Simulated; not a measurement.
# A barrier at the coupled-cluster level

Start structure (CH6AlBrO, closed shell), relaxed at PBE0-D4/def2-TZVP:

```
10
angstrom
Al -0.5463 0.3741 0.0514
Br -0.5751 2.6107 -0.3481
C 0.7220 -0.4037 1.2813
O -1.7879 -0.5630 -0.6145
H 1.0381 0.2602 -1.8768
H 0.7001 -0.4084 -1.9420
H 1.7190 0.0235 1.1494
H 0.4219 -0.2102 2.3153
H 0.7852 -1.4866 1.1503
H -2.4771 -0.1967 -1.1664
```

The step: CH₄AlBrO ([CH3][Al]([OH])[Br]) + H₂ → CH₅AlO ([CH3][AlH][OH]) + HBr (still joined by a long Al–Br bond); bonds formed: Al1–H6, Br2–H5; bonds broken: H5–H6; bonds weakened to dative contacts: Al1–Br2. Computed with an electronic-structure code (basis: def2-TZVPP and def2-QZVPP); correlated methods freeze the cores. Filled d shells of the heavier atoms are correlated. The def2 sets are not built for correlating such inner shells, so the correlated values are less sure here. Extrapolation: Hartree–Fock as exp(−7.88 √X), correlation as X^−2.97. Energies below are by CCSD(T) at an estimated basis limit (MP2 extrapolated from triple and quadruple zeta, plus CCSD(T) − MP2 in triple zeta).

Problem. What are the electronic barrier and the energy of the step, from the start structure to the end structure? (An estimate is asked for; the value comes from the calculation.)

Solution. The calculation gives: Barrier 1.629 eV; step energy 1.472 eV (uphill); reverse barrier, their difference, 0.157 eV. Barrier and step energy count from the start structure, the reverse barrier from the end structure.

The saddle point: One imaginary mode of 164i cm⁻¹.
| pair | start (Å) | saddle (Å) | end (Å) |
| --- | --- | --- | --- |
| Al1–H6 | 2.48 | 1.63 | 1.60 |
| Br2–H5 | 3.23 | 1.49 | 1.42 |
| Al1–Br2 | 2.27 | 2.88 | 2.93 |
| H5–H6 | 0.75 | 1.52 | 2.93 |

Zero-point energy (harmonic, PBE0-D4): ZPE is 1.727 eV at the start and 1.716 eV at the saddle, so the barrier goes from 1.629 to 1.618 eV.

No T1 diagnostic of these runs exceeds 0.010.

Labels in which every atom is bracketed show which atoms are joined, not bond orders.

For scale, one of the runs: CCSD(T)/def2-TZVPP, 236 basis functions, launched by `dft run in.yaml --threads 8 --pin off --events-out ev --progress --plain --max-ram 19148MiB`. Time: 85 s of wall clock on 8 CPU threads of an Arm Neoverse V1; the host was shared. Peak host memory: 4.3 GiB.
